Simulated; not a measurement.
Geometry (Å), basis def2-TZVPD:
```xyz
1

Bi     0.00000     0.00000     0.00000
```

Output of a run of the program:

```
Functional definition: wB97X-V
integrals: 0.02 GiB planned
399 factors; their error is unknown
integrals: 0.05 GiB planned
96 factors; integrals over basis functions are off by at most 9.9e-5 eV
mean field: 0.22 GiB planned
mean field evaluation 1: about -5839.2231 eV, gradient 8.7e0 eV
mean field evaluation 2: about -5839.5386 eV, gradient 5.8e0 eV
mean field evaluation 4: about -5839.6474 eV, gradient 2.0e-1 eV
mean field evaluation 8: about -5839.7217 eV, gradient 2.2e-3 eV
mean field evaluation 16: about -5839.7217 eV, gradient 9.5e-6 eV
mean field evaluation 32: about -5837.1280 eV, gradient 1.1e-5 eV
mean field evaluation 64: about -5839.7217 eV, gradient 7.2e-6 eV
mean field -5839.72166447 eV, -214.6058128637 hartree, gradient 7.2e-6 eV, S^2 2.004004; 3 other end points of the search recorded, 0 dependent functions left out
reference -5839.72166436 eV, -214.6058128598 hartree; 13, 11 occupied and 43, 45 virtual orbitals, 399 factors
Total energy: -5839.72166436 eV, -214.6058128598 hartree
```

Question: Write an input that produces this run.

Answer: This is not unique; one that fits is 
Input:
```yaml
crystal:
  periodic: [false, false, false]
  atoms:
    - {symbol: Bi, position_ang: [0.00000000, 0.00000000, 0.00000000]}
basis:
  gaussian:
    orbitals: def2-TZVPD
hamiltonian:
  xc: {name: wB97X-V}
total_charge: -1
magnetization: {spin_polarized: true, initial_magnetization: 2}
scf: {lower_state_search: full}
```
